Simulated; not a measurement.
Reactions of `C[S][Sn][O][SiH3]`.

Program: an electronic-structure code. Geometries: PBE0-D4/def2-TZVP. ΔE: electronic, gas phase. CCSD(T)/CBS is the MP2 limit (def2-TZVPP, def2-QZVPP) plus CCSD(T) − MP2 in def2-TZVPP, frozen cores. DFT in def2-TZVPP. def2 core potentials past Kr. For Mg, Sn, Te outer-core shells are correlated without core-valence functions, which leaves a few kJ/mol of doubt a bond. Each species was taken in one conformer, which may not be the lowest.

| reaction | PBE0-D4 (kcal/mol) | ωB97X-V (kcal/mol) |
| --- | --- | --- |
| `C[S][Sn][O][SiH3]` + `C=C(S)Cl` → `C=C(Cl)S[SiH3]` + `C[S][Sn][OH]` | 10.4 | 12.4 |
| `C[S][Sn][O][SiH3]` + `BN[SiH3]` → `BN([SiH3])[SiH3]` + `C[S][Sn][OH]` | 15.8 | 16.2 |
| `C[S][Sn][O][SiH3]` + `[OH][Mg][O][SiH3]` → `[SiH3][O][Mg][O][SiH3]` + `C[S][Sn][OH]` | -2.8 | -3.1 |
| `C[S][Sn][O][SiH3]` + `OBOCF` → `FCOBO[SiH3]` + `C[S][Sn][OH]` | 5.7 | 4.9 |
| `C[S][Sn][O][SiH3]` + `OBCF` → `OB([SiH3])CF` + `C[S][Sn][OH]` | 26.9 | 29.2 |
| `C[S][Sn][O][SiH3]` + `[CH3][AlH][TeH]` → `[CH3][AlH][Te][SiH3]` + `C[S][Sn][OH]` | 7.9 | 10.8 |

**Question.** Give the CCSD(T)/CBS values in the same order. (Estimate.)

**Answer.** The program gave: 12.7, 16.3, -3.8, 5.4, 30.5, 10.5 kcal/mol.

Largest T1 diagnostic: 0.016, for `C[S][Sn][OH]`.

Wall times of runs on species here: PBE0-D4/def2-TZVP vibrational analysis (10 runs), 32 s to 3.5 min each. They ran on 2 to 4 threads of various Arm Neoverse and Intel Xeon processors (where recorded). Some shared hosts; development build.
